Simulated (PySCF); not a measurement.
# Unknowns

- GFN2-xTB geometry
- σ from GIAO-PBE0/pcSseg-1
- code: PySCF 2.14.0 with density-fitted response routines
- non-relativistic, one conformer, averaged over atoms made equivalent by symmetry, fast rotation or ring inversion, gas phase

Scale: TMS for ¹H (σref 31.72), ¹³C (σref 186.93) (reference shieldings calculated alike). Splittings of carbon signals by F and P are missing where no couplings were computed. Where no couplings were computed, multiplicities follow the n + 1 count of equivalent neighbours, and m marks all less simple cases (inequivalent or close neighbours, rings, F or P nearby). Shifts are as computed. Against solution values, carbons near 30 ppm lie about +3 ppm off and those near 130 ppm about +5 ppm. Of 1211 compounds with measured shifts, 218 miss one by over three times the rms of a fit or turn the order of signals round; such compounds aren't used in these exercises.

Q: C8H12P2. ¹H NMR (500 MHz, computed): δ 9.38 (m, 1H), 8.34 (m, 1H), 3.54 (m, 1H), 2.99 (m, 3H), 1.68 (d, 6H). ¹³C{¹H} NMR (computed): δ 238.0, 178.7, 162.5, 138.9, 46.5, 33.9, 28.9. Give a structure.

A: `CC(c1pccc(C)p1)C`. 7 carbon signals for 8 carbons: some carbons are equivalent by symmetry or fast rotation. Carbon types of the structure: 2 × C, 3 × CH, 3 × CH3, which accounts for all hydrogens. δC 238.0, 178.7: substituted aromatic carbon. δC 162.5, 138.9: aromatic CH. δC 28.9: methyl carbon on an aromatic ring; saturated and bonded to C and H only. δH 9.38, 8.34: hydrogen on an aromatic CH; the ring current deshields protons in the ring plane.

The data come from this structure; uniqueness wasn't tested.

Q: C8H12P2. ¹H NMR (600 MHz, computed): δ 9.71 (m, 1H), 9.48 (m, 1H), 3.57 (m, 1H), 3.08 (m, 3H), 1.64 (d, 6H). ¹³C{¹H} NMR (computed): δ 195.0, 174.2, 166.0, 166.0, 37.6, 30.9, 28.3. Give a structure.

A: `Cc1pccpc1C(C)C`. 7 carbon signals for 8 carbons: some carbons are equivalent by symmetry or fast rotation. Carbon types of the structure: 2 × C, 3 × CH, 3 × CH3, which accounts for all hydrogens. δC 195.0, 174.2: substituted aromatic carbon. δC 166.0, 166.0: aromatic CH. δC 37.6: sp3 CH on an aromatic ring; saturated and bonded to C and H only. δH 9.71, 9.48: hydrogen on an aromatic CH; aromatic region.

The shifts were computed for this structure.

Of two timed runs behind this (PBE0/pcSseg-1 NMR shielding; inputs of 22 atoms), the shorter needed 64 s of wall time and the longer 2.7 min, on one thread of Arm Neoverse V2 (where recorded). Some hosts were shared, so the times are rough.
